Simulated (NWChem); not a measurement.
|  | SMILES | formula | geometry optimised at |
|---|---|---|---|
| A | [ZnH][I] | ZnHI | PBE0/def2-SVP |
| B | [CH3][Be][Cl] | CH3BeCl | B3LYP/6-31G* (spherical d) |
| C | [MoH6] | MoH6 | PBE0/def2-SVP |
| D | [Cl][Sn][Br] | SnBrCl, singlet | PBE0/def2-SVP |

### Question
Rank by static isotropic polarisability, lowest first, as NWChem gives it at LC-BLYP (range parameter 0.33 per bohr)/def2-SVPD; def2 core potentials past Kr.

### Answer
B (41.7 bohr³), C (54.3 bohr³), A (61.7 bohr³), D (79.0 bohr³)
